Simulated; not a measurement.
Input (CCSD(T)/def2-SVPD):

Input:
```yaml
crystal:
  periodic: [false, false, false]
  atoms:
    - {symbol: Ga, position_ang: [1.69086545, -0.00603999, 0.00379192]}
    - {symbol: Ga, position_ang: [-1.69086545, 0.00603999, -0.00379192]}
    - {symbol: Cl, position_ang: [0.00602372, 1.68750091, 0.00189410]}
    - {symbol: H, position_ang: [2.29560098, -0.00980256, 1.43274245]}
    - {symbol: H, position_ang: [2.30201533, -0.00662072, -1.42243188]}
    - {symbol: Cl, position_ang: [-0.00602372, -1.68750091, -0.00189410]}
    - {symbol: H, position_ang: [-2.30201533, 0.00662072, 1.42243188]}
    - {symbol: H, position_ang: [-2.29560098, 0.00980256, -1.43274245]}
basis:
  gaussian:
    orbitals: def2-SVPD
magnetization: {spin_polarized: true, initial_magnetization: 2}
correlation: {method: ccsd_t, electrons: outside_noble_gas}
```

End of the output:

```
determinant -129713.95838338 eV, -4766.9000473102 hartree, with singles and doubles -129727.48531190 eV, -4767.3971527646 hartree
determinant -129713.90554626 eV, -4766.8981055818 hartree, with singles and doubles -129727.72040573 eV, -4767.4057923036 hartree
determinant -129713.79651632 eV, -4766.8940988055 hartree, with singles and doubles -129727.50015879 eV, -4767.3976983775 hartree
determinant -129713.74663007 eV, -4766.8922655198 hartree, with singles and doubles -129727.95854267 eV, -4767.4145436747 hartree
determinant -129714.46790484 eV, -4766.9187718785 hartree, with singles and doubles -129728.11172003 eV, -4767.4201728388 hartree
determinant -129714.36761673 eV, -4766.9150863585 hartree, with singles and doubles -129728.16226947 eV, -4767.4220304964 hartree
determinant -129713.90554626 eV, -4766.8981055818 hartree, with singles and doubles -129727.91163723 eV, -4767.4128199313 hartree
determinant -129713.74663007 eV, -4766.8922655198 hartree, with singles and doubles -129728.08109031 eV, -4767.4190472174 hartree
determinant -129713.37418635 eV, -4766.8785784653 hartree, with singles and doubles -129728.03711992 eV, -4767.4174313351 hartree
38 core orbitals not correlated
reference -129713.37418635 eV, -4766.8785784653 hartree; 13, 11 occupied and 111, 113 virtual orbitals, 1536 factors
second order -13.47488816 eV of doubles, -0.00000000 eV of singles
coupled cluster: 1.49 GiB planned
coupled cluster: 2.46 GiB planned
cycle   1  -13.92923692 eV  change    -1.8e0 eV  update   1.1e-1
cycle   2  -14.61683751 eV  change   -6.9e-1 eV  update   4.7e-2
cycle   3  -14.66606171 eV  change   -4.9e-2 eV  update   1.6e-2
cycle   4  -14.66296604 eV  change    3.1e-3 eV  update   6.9e-3
cycle   5  -14.66305174 eV  change   -8.6e-5 eV  update   3.4e-3
cycle   6  -14.66209050 eV  change    9.6e-4 eV  update   1.7e-3
cycle   7  -14.66320382 eV  change   -1.1e-3 eV  update   9.8e-4
cycle   8  -14.66301810 eV  change    1.9e-4 eV  update   5.7e-4
cycle   9  -14.66277979 eV  change    2.4e-4 eV  update   2.7e-4
cycle  10  -14.66291463 eV  change   -1.3e-4 eV  update   9.4e-5
cycle  11  -14.66293431 eV  change   -2.0e-5 eV  update   3.1e-5
cycle  12  -14.66293999 eV  change   -5.7e-6 eV  update   1.1e-5
cycle  13  -14.66293786 eV  change    2.1e-6 eV  update   4.2e-6
perturbative correction -0.72357130 eV, -0.0265907549 hartree
WARN: these amplitudes may be one of several solutions (largest doubles amplitude 0.18, level shift 2.85 eV)
Total energy: -129728.76069551 eV, -4767.4440222476 hartree
```

This state (charge 0, triplet) is run at the relaxed geometry of the species with charge 0 and multiplicity 1, and is a spin state other than that species' own.

The program attaches cautions to this result: other roots.
